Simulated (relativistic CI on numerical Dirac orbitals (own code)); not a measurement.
## Ds XL: sensitivity of the levels to the model

Base calculation: Dirac-Coulomb-Breit CI, separate exchange-only KLI orbitals for each configuration, QED by a radiative potential, unscaled Slater integrals.

Configuration list (outside the closed core [Kr] 4d10 4f14): 5s²5p⁶5d³, 5s²5p⁶5d²5f, 5s²5p⁵5d⁴, 5s²5p⁶5d²5g, 5s²5p⁶5d²6s, 5s²5p⁵5d³5f, 5s5p⁶5d⁴, 5s²5p⁶5d5f6s, 5s²5p⁶5d²6p, 5s²5p⁵5d³5g, 5s5p⁶5d³5f, 5s²5p⁶5d5f5g, 5s²5p⁶5d6s6p, 5s²5p⁶5d²6d, 5s5p⁶5d³5g, 5s²5p⁶5d²7s, 5s²5p⁶5d²6g, 5s5p⁶5d³6s, 5s²5p⁶5d²7d, 5s²5p⁶5d²8s, 5s²5p⁶5d²8d, 5s²5p⁶5d5f², 5s²5p⁶5f³, 5s²5p⁶5f²5g, 5s²5p⁶5f²6s, 5s²5p⁵5d5f³, 5s²5p⁶5d6s², 5s²5p⁶5f6s², 5s²5p⁶5g6s², 5s²5p⁵5d5f6s², 5s²5p⁶5d6p², 5s²5p⁶5f6p², 5s²5p⁶5g6p², 5s²5p⁶6s6p², 5s²5p⁵5d5f6p². Double excitations out of closed p, d and f shells are left out; levels of such configurations are missing from the list, as are those of other unlisted configurations, and high levels can miss mixing partners. These lack a partner that the ground configuration has and come out too high: 5s²5p⁶5d²6p, 5s²5p⁵5d³5g, 5s5p⁶5d³5f, 5s²5p⁶5d²6d, 5s5p⁶5d³5g.

The lowest level and the first level of each name with at least 55 % of one term (blank where a level has no safe partner in the second run):

```tsv
Level	Base (cm⁻¹)	Shift (cm⁻¹)
5s²5p⁶5d³ ²D3/2	0	0
5s²5p⁶5d³ ⁴F5/2	266798	+95
5s²5p⁶5d³ ⁴P1/2	295926	+1406
5s²5p⁶5d³ ⁴F7/2	557794	+415
5s²5p⁶5d³ ²P1/2	591272	+1056
5s²5p⁶5d³ ²H11/2	596928	+2794
5s²5p⁶5d³ ²F7/2	618671	+3153
5s²5p⁵5d⁴ ²I°13/2	1912495	-22587
```

At this charge energies of transitions that change n are usually good to better than 1 %, and those within a shell (Δn = 0) to a few per cent. Terms inside the open d or f shell come out 10 to 20 % too wide with unscaled integrals.

(1) One thing was changed in a second run, which moved the levels as shown. Which?
A. Breit term removed
B. P86 correlation estimate
C. configuration mixing switched off
D. QED terms removed

Answers

(1) C. Configuration mixing switched off. Without mixing, levels that were pushed by configurations of the same parity and J return to their single-configuration places.

LS names give the leading component of a level, which can be under half, so a name can repeat, a term be missing and a line seem to break the LS rules.

Run times: of two timed runs behind this, the shorter took 22 s of wall time and the longer 23 s, on one thread of Intel Xeon Platinum 8259CL (Skylake/Cascade Lake). The hosts were shared, so the times are rough.
